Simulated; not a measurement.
Reactions of CH$_{5}$FOSiTe (`O[SiH2]C(F)[TeH]`).

Computed with an electronic-structure code on PBE0-D4/def2-TZVP structures; ΔE is electronic, products minus reactants. CCSD(T)/CBS is the MP2 limit (def2-TZVPP, def2-QZVPP) plus CCSD(T) − MP2 in def2-TZVPP, frozen cores. This one scheme is used for every species. Functionals use def2-TZVPP. Elements past krypton have def2 core potentials. For Br, In, Te outer-core shells are correlated without core-valence functions, which leaves a few kJ/mol of doubt a bond. Scalar relativity is left out up to krypton. Each species was taken in one conformer, which may not be the lowest.

```json
{"reaction": "`O[SiH2]C(F)[TeH]` + CH₄ → `CC(F)[TeH]` + silanol", "MP2/CBS(def2) (kJ/mol)": "39", "PBE0-D4 (kJ/mol)": "38", "ωB97X-V (kJ/mol)": "33", "ωB97M-V (kJ/mol)": "37"}
{"reaction": "`O[SiH2]C(F)[TeH]` + `NC1=NC1F` → `FC1N=C1[TeH]` + `NC(F)[SiH2]O`", "MP2/CBS(def2) (kJ/mol)": "19", "PBE0-D4 (kJ/mol)": "26", "ωB97X-V (kJ/mol)": "19", "ωB97M-V (kJ/mol)": "20"}
{"reaction": "`O[SiH2]C(F)[TeH]` + `[CH3][In]([NH2])[NH2]` → `[CH3][In]([NH2])[TeH]` + `NC(F)[SiH2]O`", "MP2/CBS(def2) (kJ/mol)": "-112", "PBE0-D4 (kJ/mol)": "-126", "ωB97X-V (kJ/mol)": "-122", "ωB97M-V (kJ/mol)": "-120"}
{"reaction": "`O[SiH2]C(F)[TeH]` + `N[SiH](O)F` → `O[SiH2]N[SiH](O)F` + `FC[TeH]`", "MP2/CBS(def2) (kJ/mol)": "-77", "PBE0-D4 (kJ/mol)": "-75", "ωB97X-V (kJ/mol)": "-80", "ωB97M-V (kJ/mol)": "-79"}
{"reaction": "`O[SiH2]C(F)[TeH]` + HBr → `O[SiH2]C(F)Br` + H₂Te", "MP2/CBS(def2) (kJ/mol)": "29", "PBE0-D4 (kJ/mol)": "20", "ωB97X-V (kJ/mol)": "15", "ωB97M-V (kJ/mol)": "17"}
{"reaction": "`O[SiH2]C(F)[TeH]` + `CC[SiH](N)[SiH3]` → `N[SiH2]C(F)[TeH]` + `CC[SiH](O)[SiH3]`", "MP2/CBS(def2) (kJ/mol)": "-5", "PBE0-D4 (kJ/mol)": "-4", "ωB97X-V (kJ/mol)": "-5", "ωB97M-V (kJ/mol)": "-5"}
{"reaction": "`O[SiH2]C(F)[TeH]` + `C=C[SiH](O)O` → `C=C[SiH](O)O[SiH2]O` + `FC[TeH]`", "MP2/CBS(def2) (kJ/mol)": "-132", "PBE0-D4 (kJ/mol)": "-127", "ωB97X-V (kJ/mol)": "-135", "ωB97M-V (kJ/mol)": "-134"}
{"reaction": "`O[SiH2]C(F)[TeH]` + `N[Si](N)(O)O` → `N[Si](O)(O)[TeH]` + `NC(F)[SiH2]O`", "MP2/CBS(def2) (kJ/mol)": "20", "PBE0-D4 (kJ/mol)": "5", "ωB97X-V (kJ/mol)": "8", "ωB97M-V (kJ/mol)": "13"}
{"reaction": "`O[SiH2]C(F)[TeH]` + `C[CH2][AlH][SH]` → `FC([SiH3])[TeH]` + `C[CH2][Al]([OH])[SH]`", "MP2/CBS(def2) (kJ/mol)": "-44", "PBE0-D4 (kJ/mol)": "-41", "ωB97X-V (kJ/mol)": "-42", "ωB97M-V (kJ/mol)": "-41"}
{"reaction": "`O[SiH2]C(F)[TeH]` + `[SiH3]CS` → `O[SiH2]SC[SiH3]` + `FC[TeH]`", "MP2/CBS(def2) (kJ/mol)": "-69", "PBE0-D4 (kJ/mol)": "-69", "ωB97X-V (kJ/mol)": "-67", "ωB97M-V (kJ/mol)": "-66"}
```

Q: Give the CCSD(T)/CBS values in the same order. (Estimate.)

A: Computed: 37, 17, -111, -77, 25, -5, -133, 20, -43, -66 kJ/mol.

Largest T1 diagnostic: 0.013, for `[CH3][In]([NH2])[NH2]`.

Wall-clock times of runs on species here (2 to 16 atoms): PBE0-D4/def2-TZVPP single point (27 runs), 0.25 to 14 s each on 2 to 4 threads, plus one NVIDIA H100 GPU for 5 of the runs; B97M-V/def2-TZVPP single point (19 runs), 0.9 to 26 s each on 2 to 4 threads, plus one NVIDIA H100 GPU for 2 of the runs; MP2/def2-QZVPP single point (23 runs), 3.4 to 57 s each on 2 to 4 threads, plus one NVIDIA H100 GPU for 7 of the runs; PBE0-D4/def2-TZVP vibrational analysis (19 runs), 1.5 s to 6.4 min each on 2 to 4 threads, plus one NVIDIA H100 GPU for 3 of the runs. They ran on various AMD EPYC, Arm Neoverse and Intel Xeon processors (where recorded). Some hosts and some GPUs were shared, so the times are rough. The program was a development build.
